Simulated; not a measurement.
Consider the redistribution: `C[Se]BCl` + `[OH][Zr]([OH])([OH])[SH]` → `C[Se][Zr]([OH])([OH])[OH]` + `SBCl`.

Program: an electronic-structure code. Geometries: PBE0-D4/def2-TZVP. ΔE: electronic, gas phase. CCSD(T)/CBS adds triple-zeta CCSD(T) − MP2 to the extrapolated MP2 energy (def2 sets, frozen cores). This one scheme is used for every species. DFT in def2-TZVPP. B3LYP here is the variant with VWN-RPA as its local correlation; programs differ in this. Elements past krypton have def2 core potentials. For Se, Zr outer-core shells are correlated without core-valence functions, which leaves a few kJ/mol of doubt a bond. Scalar relativity is left out up to krypton. Each species was taken in one conformer, which may not be the lowest.

```json
{"level": "B97M-V", "ΔE (kJ/mol)": "2.6", "difference from CCSD(T)/CBS": "3.0"}
{"level": "PBE0-D4", "ΔE (kJ/mol)": "-1.5", "difference from CCSD(T)/CBS": "-1.1"}
{"level": "B2PLYP", "ΔE (kJ/mol)": "-1.5", "difference from CCSD(T)/CBS": "-1.1"}
{"level": "B3LYP", "ΔE (kJ/mol)": "-0.7", "difference from CCSD(T)/CBS": "-0.3"}
{"level": "r2SCANh", "ΔE (kJ/mol)": "-0.5", "difference from CCSD(T)/CBS": "-0.1"}
{"level": "r2SCAN0", "ΔE (kJ/mol)": "-0.9", "difference from CCSD(T)/CBS": "-0.5"}
{"level": "BHLYP", "ΔE (kJ/mol)": "-1.6", "difference from CCSD(T)/CBS": "-1.2"}
{"level": "MP2/def2-TZVPP", "ΔE (kJ/mol)": "-2.0", "difference from CCSD(T)/CBS": "-1.6"}
{"level": "CCSD/def2-TZVPP", "ΔE (kJ/mol)": "-1.2", "difference from CCSD(T)/CBS": "-0.8"}
{"level": "CCSD/CBS(def2)", "ΔE (kJ/mol)": "-0.2", "difference from CCSD(T)/CBS": "0.2"}
{"level": "CCSD(T)/CBS", "ΔE (kJ/mol)": "-0.4", "difference from CCSD(T)/CBS": "0"}
```

Largest T1 diagnostic among the species: 0.017.

Leaving LDA and LC-ωPBE aside and taking each functional with its dispersion term where it has one, the values, not all of them listed here, spread over 6.9 kJ/mol, from BHLYP-D4 to B97M-V. At CCSD(T), def2-SVP lies −9.3 kJ/mol from the extrapolated value and def2-TZVPP −1.0 kJ/mol.

CCSD(T)/CBS has its own doubt, a few kJ/mol and more with outer-core shells, so smaller differences from it don't rank the levels.

Wall-clock times of runs on species here (5 to 12 atoms): PBE0-D4/def2-TZVPP single point (4 runs), 1.3 to 7 s each on 2 to 4 threads, plus one NVIDIA H100 GPU for one of the runs; LC-wPBE/def2-TZVPP single point (3 runs), 2 to 9.5 s each on 2 to 4 threads, plus one NVIDIA H100 GPU for one of the runs; CCSD(T)/def2-TZVPP single point (4 runs), 8.5 s to 4.5 min each on 2 to 4 threads, plus one NVIDIA H100 GPU for one of the runs; PBE0-D4/def2-TZVP vibrational analysis (4 runs), 26 s to 3.1 min each on 2 to 4 threads, plus one NVIDIA H100 GPU for one of the runs. They ran on AMD EPYC 7R13 or Arm Neoverse V1 (where recorded). Some hosts and some GPUs were shared, and the program was a development build.
